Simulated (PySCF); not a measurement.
ammonium with 1 NH3 (H7N2), SMILES N.[NH4+] (of its parts, which are bonded in the computed structure), charge +1, multiplicity 1. Atoms are numbered in the order given.

```xyz
9

N      0.0000     0.0000    -1.3017
H      0.8489    -0.4192    -1.6748
H     -0.0614     0.9448    -1.6748
H     -0.7875    -0.5256    -1.6748
H      0.0000     0.0000     0.0000
N      0.0000     0.0000     1.3017
H      0.8489     0.4192     1.6748
H     -0.7875     0.5256     1.6748
H     -0.0614    -0.9448     1.6748
```
Charge +1, spin multiplicity 1.

Geometry optimised at PBE0-D3(BJ)/def2-TZVP. The geometry has at least one imaginary mode, so it is a saddle point at that level.

All values below come from ωB97X/def2-TZVPD run with PySCF.

Gas-phase values at a fixed geometry.

* **total energy**: -113.51373 hartree
* **point group**: D3
* **highest occupied level**: -16.90 eV
* **lowest empty level**: -2.72 eV
* **orbital gap**: 14.17 eV
* **dipole moment about the centre of nuclear charge**: 0.00 D
* **mean static polarisability**: 23.1 bohr³ (3.43 Å³)
* **polarisability, principal values**: 19.9, 19.9, 29.7 bohr³
